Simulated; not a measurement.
All-electron atom: Eu III in [Xe] 4f7 (the NIST ground configuration). Calculated with a radial shooting solver on a logarithmic mesh with Libxc functionals: Dirac Kohn-Sham, LDA (Slater exchange, Perdew-Wang correlation), spin-unpolarised, spherical densities, finite nucleus; open shells are shared between the two j in proportion to 2j + 1; Fermi nuclear charge, rms radius 5.1115 fm.

Spin-orbit splittings of the eigenvalues, e(l+1/2) - e(l-1/2), with zeta = 2 splitting/(2l+1) and mean radii in bohr:

\begin{tabular}{lrrrrr}
shell & occ. & splitting (eV) & zeta (eV) & <r> j=l-1/2 & <r> j=l+1/2 \\ \hline
2p & 6 & 647.2 & 431.5 & 0.07910 & 0.08583 \\
3p & 6 & 131.9 & 87.92 & 0.2390 & 0.2519 \\
3d & 10 & 28.73 & 11.49 & 0.2236 & 0.2277 \\
4p & 6 & 29.26 & 19.51 & 0.5793 & 0.6090 \\
4d & 10 & 5.247 & 2.099 & 0.6486 & 0.6592 \\
4f & 7 & 0.6231 & 0.1780 & 0.9453 & 0.9618 \\
5p & 6 & 3.890 & 2.594 & 1.552 & 1.647 \\
\end{tabular}

The calculation behind this took 0.13 s on one thread of Arm Neoverse V2. The host was shared with other jobs, which can slow a run.
